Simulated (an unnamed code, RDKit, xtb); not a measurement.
Molecule: C$_{2}$H$_{8}$Ge, charge 0, multiplicity 1. SMILES: [CH3][GeH2][CH3]

Atoms: C1, Ge2, C3, H4, H5, H6, H7, H8, H9, H10, H11. Bonds: C1-Ge2, C1-H4, C1-H5, C1-H6, Ge2-C3, Ge2-H7, Ge2-H8, C3-H9, C3-H10, C3-H11.

Optimised bond lengths (Å) and angles (degrees) at several levels: GFN-FF with xtb; UFF with RDKit; PBE/def2-TZVP with the unnamed code.

```
coordinate  GFN-FF    UFF  PBE/def2-TZVP
----------  ------  -----  -------------
C1-Ge2       1.954  1.944          1.971
C1-H4        1.087  1.109          1.098
Ge2-C3       1.954  1.944          1.971
Ge2-H7       1.533  1.550          1.554
Ge2-C1-H4    110.3  109.4          110.5
Ge2-C1-H5    109.9  109.4          110.3
H4-C1-H5     109.0  109.5          108.6
C1-Ge2-C3    112.7  109.3          110.9
C1-Ge2-H7    109.5  109.5          109.5
```
